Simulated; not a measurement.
`C[CH2][SbH][SH]`. Total charge 0; spin multiplicity 1. Sb takes the def2 core potential. The structure was optimised at the PBE0-D4/def2-TZVP level. It is one conformer, not always the lowest.

```xyz
11

C    -0.961   -0.262   -1.439
C    -0.607    0.220   -0.043
Sb    1.534    0.228    0.290
S     1.433    0.251    2.717
H    -0.503    0.359   -2.215
H    -2.042   -0.236   -1.603
H    -0.631   -1.291   -1.605
H    -1.051   -0.409    0.730
H    -0.947    1.244    0.128
H     1.623   -1.482    0.218
H     2.153    1.378    2.824
```

Question: What is the dipole moment at PBE/def2-TZVPP? (Estimate.)

Answer: Computed: 1.79 D, with components (-0.50, 0.72, -1.56) D in this frame, pointing from negative to positive charge.

Question: And with r2SCAN, B3LYP, ωB97M-V? (Best estimate.)

Answer: The calculation gave: r2SCAN 1.86 D, B3LYP 1.86 D, ωB97M-V 1.85 D.

Question: Give the Mulliken charges with PBE, r2SCAN, ωB97M-V in def2-TZVPP. (An estimate is asked.)

Answer: Computed: 
```
atom    PBE  r2SCAN  ωB97M-V
  C1  -0.27   -0.14    -0.32
  C2  -0.33   -0.27    -0.40
 Sb3   0.44    0.47     0.41
  S4  -0.36   -0.37    -0.35
  H5   0.09    0.05     0.11
  H6   0.09    0.05     0.11
  H7   0.09    0.06     0.11
  H8   0.11    0.08     0.14
  H9   0.11    0.08     0.14
 H10  -0.10   -0.11    -0.07
 H11   0.12    0.11     0.12
```

B3LYP here is the variant with VWN-RPA as its local correlation; programs differ in this.

Wall-clock times of runs on this molecule (11 atoms): PBE0-D4/def2-TZVPP single point, 3.4 s; wB97M-V/def2-TZVPP single point, 13 s; PBE0-D4/def2-TZVP relaxation, 30 s. They ran on 4 threads of Arm Neoverse V1. The hosts were shared with other jobs. The program was a development build.
